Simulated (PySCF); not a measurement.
## Telling isomers of C4H5N2P apart by NMR

[PySCF 2.14.0 with density-fitted response routines: shieldings: GIAO PBE0/pcSseg-1; GFN2-xTB structure; one averaged value for each set of equivalent atoms; one conformer; in vacuum; no relativistic terms]

Shifts are taken against calculated references (same method and geometry level): ¹H (σ = 31.72 ppm) and ¹³C (σ = 186.93 ppm) vs TMS. Splittings of carbon signals by F and P are missing where no couplings were computed. Where no couplings were computed, multiplicities follow the n + 1 count of equivalent neighbours, and m marks all less simple cases (inequivalent or close neighbours, rings, F or P nearby). Shifts are as computed. Against solution values, carbons near 30 ppm lie about +3 ppm off and those near 130 ppm about +5 ppm. Of 1211 compounds with measured shifts, 218 miss one by over three times the rms of a fit or turn the order of signals round; such compounds aren't used in these exercises. OH and NH positions are gas-phase values without hydrogen bonding to other molecules.

(1) Tabulate the signals of `C=Cn1cpcn1`, `C=Cc1[nH]ncp1` and their relative energies.

(2) What is the quickest way to tell C=Cn1cpcn1 from C=Cc1[nH]ncp1?

Results:

(1) 
```json
{"SMILES": "C=Cn1cpcn1", "carbon types": "3×CH 1×CH2", "δC": "169.1, 165.2, 139.4, 111.7", "δH": "8.90 (m, 1H), 8.56 (m, 1H), 7.21 (m, 1H), 6.72 (m, 1H), 5.36 (m, 1H)", "E rel. (kcal/mol)": "4.2"}
{"SMILES": "C=Cc1[nH]ncp1", "carbon types": "1×C 2×CH 1×CH2", "δC": "181.7, 168.2, 133.7, 126.7", "δH": "9.98 (br s, 1H), 8.81 (m, 1H), 6.93 (m, 1H), 6.81 (m, 1H), 5.75 (m, 1H)", "E rel. (kcal/mol)": "0.0"}
```

Energies are electronic energies at PBE0/pcSseg-1 on these geometries, without zero-point or thermal terms, each for the one conformer computed, which needn't be the lowest.

(2) Both give the same number of carbon signals, but DEPT or the intensities differ. The first has a terminal =CH2 carbon at 111.7 ppm, the second a substituted aromatic carbon next to a ring nitrogen (C) at 181.7 ppm. Their most deshielded carbons lie at 169.1 and 181.7 ppm.

Run times: of two timed runs behind this (PBE0/pcSseg-1 NMR shielding; inputs of 12 atoms), the shorter needed 15 s of wall time and the longer 42 s, on one thread (processor not recorded).
